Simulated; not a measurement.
A set of 12 reactions (redistribution), with CCSD(T)/CBS values in kJ/mol:

| reaction | ΔE |
| --- | --- |
| `O[SiH2][GeH2][OH]` + `C#C[SiH2]CO` → `C#[C][GeH2][OH]` + `OC[SiH2][SiH2]O` | 34.8 |
| `[CH3][GeH]([CH3])[CH3]` + `B[SiH2]OCC` → `[BH2][GeH]([CH3])[CH3]` + `CCO[SiH2]C` | -25.9 |
| `C=C=C[SiH2]C` + `B[NH][GeH3]` → `C[SiH2][GeH3]` + `BNC=C=C` | 54.0 |
| `C[O][GeH]([CH3])[SeH]` + `C[NH][GeH]([Cl])[Cl]` → `[CH3][GeH]([Cl])[SeH]` + `C[NH][GeH]([Cl])[O]C` | -6.1 |
| `CO[SiH](Br)OC` + `[OH][Cd][O][SiH3]` → `CO[SiH](Br)O[SiH3]` + `C[O][Cd][OH]` | 10.5 |
| `N[SiH](Cl)BO` + `BC[SiH2]F` → `BC[SiH2]BO` + `N[SiH](F)Cl` | -16.4 |
| `FC[SiH2]CS` + `BO[SiH2]S` → `B[SiH2]CF` + `SCO[SiH2]S` | 241.4 |
| `CC[Si]CC` + `[SiH3]O[SiH2][SiH3]` → `CC[Si]O[SiH3]` + `CC[SiH2][SiH3]` | -55.5 |
| `[SiH3]O[SiH](Cl)Cl` + `[BH2][GaH2]` → `B[SiH](Cl)O[SiH3]` + `[Cl][GaH2]` | -12.7 |
| `CO[SiH](O)[SiH](O)O` + `CC[SiH](Cl)OC` → `CO[Si@H](O)C[Si@@H](Cl)OC` + `C[SiH](O)O` | -108.5 |
| `CB([SiH3])Cl` + `NC[TeH]` → `CB(Cl)CN` + `[SiH3][TeH]` | -119.8 |
| `OB(F)[SiH2]Br` + `N[Si](N)(O)O` → `O[SiH2]B(O)F` + `N[Si](N)(O)Br` | 22.6 |

Computed with an electronic-structure code on PBE0-D4/def2-TZVP structures; ΔE is electronic, products minus reactants. CCSD(T)/CBS is the MP2 limit (def2-TZVPP, def2-QZVPP) plus CCSD(T) − MP2 in def2-TZVPP, frozen cores. DFT in def2-TZVPP. B3LYP here is the variant with VWN-RPA as its local correlation; programs differ in this. Elements past krypton have def2 core potentials. For Br, Cd, Ga, Ge, Se, Te outer-core shells are correlated without core-valence functions, which leaves a few kJ/mol of doubt a bond. Scalar relativity is left out up to krypton. Each species was taken in one conformer, which may not be the lowest.

Give the mean, mean absolute and largest difference (level minus CCSD(T)/CBS, kJ/mol) for: PBE-D4, PBE0-D4, B3LYP-D4, ωB97X-V, B2PLYP, PBE, PBE0, HF/def2-TZVPP, MP2/def2-TZVPP, SCS-MP2/def2-TZVPP, HF/def2-QZVPP, MP2/def2-QZVPP, SCS-MP2/def2-QZVPP, MP2/CBS(def2). (An estimate is asked.)

The calculation gave: 
```tsv
level	mean	mean absolute	largest
PBE-D4	-2.7	7.6	-23.7
PBE0-D4	-2.6	4.5	-16.8
B3LYP-D4	-0.8	4.2	-8.6
ωB97X-V	-1.2	2.9	-7.9
B2PLYP	-0.3	2.1	-6.0
PBE	-2.7	7.8	-26.1
PBE0	-2.5	4.7	-19.0
HF/def2-TZVPP	0.2	6.7	-18.2
MP2/def2-TZVPP	0.4	3.9	10.8
SCS-MP2/def2-TZVPP	1.0	3.4	10.8
HF/def2-QZVPP	0.4	6.7	-17.5
MP2/def2-QZVPP	0.7	3.6	11.6
SCS-MP2/def2-QZVPP	1.3	3.1	10.6
MP2/CBS(def2)	0.8	3.9	11.8
```

The largest T1 diagnostic in the set is 0.017, for `C[O][Cd][OH]` (customary mark 0.02).

CCSD(T)/CBS is a level of theory with its own doubt, and the functionals carry their triple-zeta basis error, so these figures describe this set and don't rank the functionals.

Wall-clock times of runs on species here (4 to 20 atoms): PBE-D4/def2-TZVPP single point (48 runs), 0.5 to 16 s each on 2 to 4 threads, plus one NVIDIA H100 GPU for 8 of the runs; wB97X-V/def2-TZVPP single point (48 runs), 1.6 to 18 s each on 2 to 4 threads, plus one NVIDIA H100 GPU for 8 of the runs; MP2/def2-QZVPP single point (47 runs), 4.5 to 53 s each on 2 to 4 threads, plus one NVIDIA H100 GPU for 8 of the runs; PBE0-D4/def2-TZVP vibrational analysis (33 runs), 6 s to 7.9 min each on 2 to 4 threads. They ran on various AMD EPYC, Arm Neoverse and Intel Xeon processors (where recorded). Some hosts and some GPUs were shared, and the program was a development build.
